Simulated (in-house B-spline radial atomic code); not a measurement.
Values are calculated unless marked as measured or tabulated.
# From levels and matrix elements to observables: the mendelevium ion Md⁹⁰⁺

One electron outside the [He] 2s2 2p6 core, from an all-electron radial atomic-structure program (B-spline basis): Brueckner orbitals with a screened correlation potential on Dirac-Hartree-Fock, Breit and QED terms for the lowest states, dipole elements in length form with static core polarisation. The core's own polarisability, by RPA, is 1.024e-05 bohr³.

| state | removal energy (cm⁻¹) | size of the reduced dipole element to 3s1/2 (a.u.) |
| --- | --- | --- |
| 3s1/2 | 124510072 | - |
| 4s1/2 | 66861997 | - |
| 3p1/2 | 122348025 | 0.0909 |
| 3p3/2 | 108296754 | 0.1391 |
| 4p1/2 | 65985254 | 0.03921 |
| 4p3/2 | 60242827 | 0.02574 |

Use R = 109737.3 cm⁻¹, 1 hartree = 219474.6 cm⁻¹, c = 137.036 and 1 a.u. of rate = 4.1341e16 s⁻¹.

**Question.** Find the quantum defects of the two s states and predict 5s1/2.

**Answer.** With n* = 91 √(R/E): 3s1/2 has n* = 2.7016, δ = 0.2984; 4s1/2 has n* = 3.6866, δ = 0.3134. Ritz's form δ = δ0 + b/n*² gives b = -0.236, δ0 = 0.3307, so with n* ≈ 5 − 0.3134, δ = 0.3200 and E = R × 91²/(5 − 0.3200)² = 41489906 cm⁻¹. The program finds 41590746 cm⁻¹. In so highly charged an ion δ holds relativistic, Breit and QED shifts that Ritz's form doesn't follow, and the higher level lacks the last two.

**Question.** What are the wavelength, oscillator strength and rate of 3s1/2–3p3/2?

**Answer.** ΔE = 16213318 cm⁻¹ = 73.87331 hartree, λ = 0.61678 nm in vacuum. f = (2/3) ΔE D²/(2j + 1 of the lower state) = (2/3) × 73.87331 × 0.1391²/2 = 0.4765. A = (4/3) ΔE³ D²/(c³ (2j' + 1)) = 1.0104e-03 a.u. = 4.177e+13 s⁻¹, a partial lifetime of 2.394e-05 ns.

The run behind this took 21 s (wall time) on one thread (processor not recorded).
